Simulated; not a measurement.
Reactions of CH₃BO₂, SMILES `BC(=O)O`.

Isolated molecules relaxed with PBE0-D4/def2-TZVP; ΔE leaves out vibrations. CCSD(T)/CBS adds triple-zeta CCSD(T) − MP2 to the extrapolated MP2 energy (def2 sets, frozen cores). This one scheme is used for every species. DFT in def2-TZVPP. For Br, Ga, Se outer-core shells are correlated without core-valence functions, which leaves a few kJ/mol of doubt a bond. Scalar relativity is left out up to krypton. Each species was taken in one conformer, which may not be the lowest.

```csv
reaction,r2SCAN-D4 (kJ/mol),HF/CBS(def2) (kJ/mol),ωB97X-V (kJ/mol),CCSD(T)/CBS(def2) (kJ/mol)
`BC(=O)O` + `CNC(C)F` → `BNC(C)F` + acetic acid,-195,-198,-195,-197
`BC(=O)O` + `Brc1ccccc1` → `O=C(O)c1ccc(Br)cc1` + BH₃,12,6,7,9
`BC(=O)O` + `C[SiH](O)F` → `BO[SiH](C)F` + `O=CO`,-129,-148,-134,-134
`BC(=O)O` + `BS` → `BSB` + `O=CO`,-59,-66,-63,-66
`BC(=O)O` + `C=C[NH][GaH2]` → `B[NH][GaH2]` + `C=CC(=O)O`,-151,-168,-159,-162
`BC(=O)O` + H₂Se → `O=C(O)[SeH]` + BH₃,32,37,33,34
`BC(=O)O` + H₂ → `BC=O` + H₂O,41,33,36,22
`BC(=O)O` + `C[C@H]1C[Si@H]1Cl` → `B[C@H]1C[Si@H]1Cl` + acetic acid,-81,-73,-77,-79
`BC(=O)O` + `O[SiH](O)F` → `B[Si](O)(O)F` + `O=CO`,38,33,30,33
`BC(=O)O` + `NCS` → `BNCS` + `O=CO`,-155,-152,-155,-156
```

Largest T1 diagnostic: 0.021, for `BC=O`.

Wall-clock times of runs on species here: PBE0-D4/def2-TZVP vibrational analysis (22 runs), 0.15 s to 2.9 min each. They ran on 2 to 4 threads of various AMD EPYC, Arm Neoverse and Intel Xeon processors (where recorded), plus one NVIDIA H100 GPU for one of the runs. Some shared hosts and GPUs; development build.
